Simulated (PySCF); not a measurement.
Two species compared at the same levels of theory.

First species: C₄H₃F₃O₂.
InChI=1S/C4H3F3O2/c5-4(6,7)3-2(8)1-9-3/h3H,1H2/t3-/m0/s1

Second species: C4H3F3O2.
Z-matrix (Å and degrees, GFN2-xTB geometry), rows numbered from 1:
```
C 
O   1  1.4224
C   2  1.3258  1  115.90
O   3  1.2011  2  125.57  1    -0.02
C   3  1.4930  2  110.70  1   180.00
F   5  1.3411  3  116.97  2     0.09
C   5  1.3366  3  124.08  2  -179.94
F   7  1.3179  5  124.61  3  -179.94
F   7  1.3105  5  124.60  3     0.07
H   1  1.0915  2  110.19  3    59.91
H   1  1.0865  2  106.08  3   179.87
H   1  1.0915  2  110.19  3   -60.18
```

Levels: CAM-B3LYP/def2-SVPD for dipole moment, HOMO energy, LUMO energy, HOMO–LUMO gap, static isotropic polarisability and electronic spatial extent ⟨r²⟩ about the centre of nuclear charge; TDDFT CAM-B3LYP/def2-SVPD for lowest singlet excitation; TDA CAM-B3LYP/def2-SVPD for lowest triplet excitation (Tamm–Dancoff); GFN2-xTB for rotational constant A and rotational constant C. Geometries: GFN2-xTB. All species are isolated and taken at one optimised geometry, non-relativistic unless stated. Electronic properties by PySCF.

Dipoles, sizes and rotational constants follow the conformer. The torsions of the flexible species, by atom-mapped SMILES:
- `[O:1]=[C:2]1[CH2:3][O:4][C@@H:5]1[C:6]([F:7])([F:8])[F:9]`: O4–C5–C6–F7 -53°
- `[CH3:1][O:2][C:3](=[O:4])[C:5]([F:6])=[C:7]([F:8])[F:9]`: C1–O2–C3–O4 0°, O2–C3–C5–F6 0°

(1) Which has the higher HOMO energy?

(2) Which has the higher static isotropic polarisability?

(3) Which has the higher ⟨r²⟩?

(4) Which has the higher rotational constant A?

(5) Which has the higher HOMO–LUMO gap?

(6) Which has the higher dipole moment?

(7) Which has the higher rotational constant C?

(8) Which of the two has the higher LUMO energy, and by how much?

## Answers

(1) The second: -9.51 eV against -9.98 eV, a difference of 0.47 eV.

(2) The second: 59.9 au against 53.7 au, a difference of 6.2 au.

(3) The second: 1288 bohr² against 1002 bohr², a difference of 286 bohr².

(4) The second: 3.326 GHz against 2.698 GHz, a difference of 0.628 GHz.

(5) The first: 9.36 eV against 9.08 eV, a difference of 0.28 eV.

(6) The first: 2.40 D against 1.89 D, a difference of 0.51 D.

(7) The first: 1.156 GHz against 0.796 GHz, a difference of 0.360 GHz.

(8) The second: -0.43 eV against -0.62 eV, a difference of 0.19 eV.

On the first: The polarisability is 7.96 Å³ as a volume (1 au = 0.148185 Å³), or 0.77 au for each of the 70 electrons. S1 lies 4.97 eV below the HOMO–LUMO gap; its leading configuration is HOMO→LUMO, weight 0.97.

On the second: The principal polarisabilities are 40.1, 56.8 and 82.8 au; their mean is the isotropic value. The polarisability is 8.88 Å³ as a volume (1 au = 0.148185 Å³), or 0.86 au for each of the 70 electrons.

Of two timed runs behind this (TDDFT CAM-B3LYP/def2-SVPD; inputs of 12 atoms), the shorter took 38 s of wall time and the longer 46 s, on one thread (processor not recorded).
